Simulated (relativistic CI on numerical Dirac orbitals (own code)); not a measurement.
# Radial parameters of Th42+

These numbers are calculated, not measured: Dirac-Coulomb-Breit CI, KLI orbitals optimised for each configuration, model QED, unscaled Slater integrals (own radial code, finite nucleus).

Slater integrals F^k, G^k are unscaled and averaged over j, outside the closed core [Ar] 3d10; ζ comes from projecting the Hamiltonian with its Breit term on Σ l·s of the shell.

- 4s²4p⁶4d¹⁰4f²: F^2(4f,4f) = 341500, F^4(4f,4f) = 223880, F^6(4f,4f) = 164160, ζ(4f) = 29952 cm⁻¹; <r>(4f) = 0.3112, <r^2>(4f) = 0.11 (bohr units).
- 4s²4p⁶4d⁹4f³: ζ(4d) = 149420, F^2(4f,4f) = 340960, F^4(4f,4f) = 223520, F^6(4f,4f) = 163880, F^2(4d,4f) = 301730, F^4(4d,4f) = 195970, G^1(4d,4f) = 306050, G^3(4d,4f) = 212110, G^5(4d,4f) = 156160, ζ(4f) = 29730 cm⁻¹; <r>(4d) = 0.334, <r^2>(4d) = 0.1277, <r>(4f) = 0.3116, <r^2>(4f) = 0.1104 (bohr units).
- 4s²4p⁶4d¹⁰4f5s: ζ(4f) = 30465, G^3(4f,5s) = 43490 cm⁻¹; <r>(4f) = 0.3093, <r^2>(4f) = 0.1086, <r>(5s) = 0.5599, <r^2>(5s) = 0.3501 (bohr units).

Averages of the first 10 configurations, taken without configuration mixing, which lowers the lowest level and can move excited configurations by several eV; other configurations of the list can lie among them:

| Configuration | Parity | States | Average energy above the lowest level (eV) |
| --- | --- | --- | --- |
| 4s²4p⁶4d¹⁰4f² | even | 91 | 18.9 |
| 4s²4p⁶4d⁹4f³ | odd | 3640 | 336.7 |
| 4s²4p⁶4d¹⁰4f5s | odd | 28 | 394.7 |
| 4s²4p⁵4d¹⁰4f³ | even | 2184 | 697.1 |
| 4s²4p⁶4d¹⁰4f5p | even | 84 | 526.2 |
| 4s²4p⁶4d¹⁰5s² | even | 1 | 786.0 |
| 4s4p⁶4d¹⁰4f³ | odd | 728 | 1013.8 |
| 4s²4p⁶4d¹⁰5s5p | odd | 12 | 913.5 |
| 4s²4p⁶4d¹⁰4f5d | odd | 140 | 677.4 |
| 4s²4p⁶4d⁹4f²5s | even | 1820 | 708.7 |

Cost: the calculation behind this took 2.6 s of wall time on one thread (processor not recorded).
